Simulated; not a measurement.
The californium ion Cf97+, 1 electrons, occupied as 1s1. All-electron calculation, Dirac Kohn-Sham, PBE, spin-unpolarised, spherical densities, point nucleus. Program: a radial shooting solver on a logarithmic mesh with Libxc functionals.

Unscreened Slater integrals over Kohn-Sham orbitals (hartree). Large and small components are both included. Empty in this configuration: 2s1/2.

\begin{tabular}{lr}
integral & value \\ \hline
F0(1s1/2,1s1/2) & 78.851 \\
F0(1s1/2,2s1/2) & 27.943 \\
G0(1s1/2,2s1/2) & 4.0289 \\
F0(2s1/2,2s1/2) & 18.811 \\
\end{tabular}

The calculation behind this took 0.02 s of wall time on one thread (processor not recorded).
